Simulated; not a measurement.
Input for ethylene glycol cation (C₂H₆O₂), SMILES C(O)CO (connectivity only; charge and spin as stated), charge +1, multiplicity 2, CAM-B3LYP/def2-SVPD. Geometry optimised at PBE-D3(BJ)/def2-SVP. The geometry has at least one imaginary mode, so it is a saddle point at that level. The spin state was assumed, not searched. The values are those of a single conformer.

Input:
```yaml
crystal:
  periodic: [false, false, false]
  atoms:
    - {symbol: O, position_ang: [1.21964802, -0.31347044, 0.47268809]}
    - {symbol: C, position_ang: [0.65023077, 0.66857248, -0.32900768]}
    - {symbol: C, position_ang: [-0.83304202, 0.34623029, -0.42364699]}
    - {symbol: O, position_ang: [-1.21214159, -0.76018308, 0.28775884]}
    - {symbol: H, position_ang: [2.18900087, -0.20418556, 0.58749742]}
    - {symbol: H, position_ang: [0.80669502, 1.70204221, 0.08764056]}
    - {symbol: H, position_ang: [1.12079370, 0.71516480, -1.34899596]}
    - {symbol: H, position_ang: [-1.49727947, 1.21157215, -0.12214983]}
    - {symbol: H, position_ang: [-1.18554455, 0.22147785, -1.49350530]}
    - {symbol: H, position_ang: [-0.39684962, -1.14565988, 0.72186569]}
basis:
  gaussian:
    orbitals: def2-SVPD
hamiltonian:
  xc: {name: CAM-B3LYP}
total_charge: 1
magnetization: {spin_polarized: true, initial_magnetization: 1}
```

Program output:

```
WARN dft: RAYON_NUM_THREADS=1 ignored (pool sized by the plan → 1); use --threads N
Functional definition: CAM-B3LYP
integrals: 0.06 GiB planned
1092 factors; their error is unknown
integrals: 0.09 GiB planned
458 factors; integrals over basis functions are off by at most 1.1e-5 eV
mean field: 0.83 GiB planned
mean field evaluation 1: about -6237.5204 eV, gradient 5.4e1 eV
mean field evaluation 2: about -6229.1276 eV, gradient 7.4e1 eV
mean field evaluation 4: about -6248.7163 eV, gradient 5.1e0 eV
mean field evaluation 8: about -6248.8372 eV, gradient 2.6e-1 eV
mean field evaluation 16: about -6248.8108 eV, gradient 2.9e-3 eV
mean field -6248.81075612 eV, -229.6395596912 hartree, gradient 1.3e-5 eV, S^2 0.755828; 0 other end points of the search recorded, 0 dependent functions left out
reference -6248.81087666 eV, -229.6395641212 hartree; 17, 16 occupied and 117, 118 virtual orbitals, 1092 factors
Total energy: -6248.81087666 eV, -229.6395641212 hartree
```

The run converged.
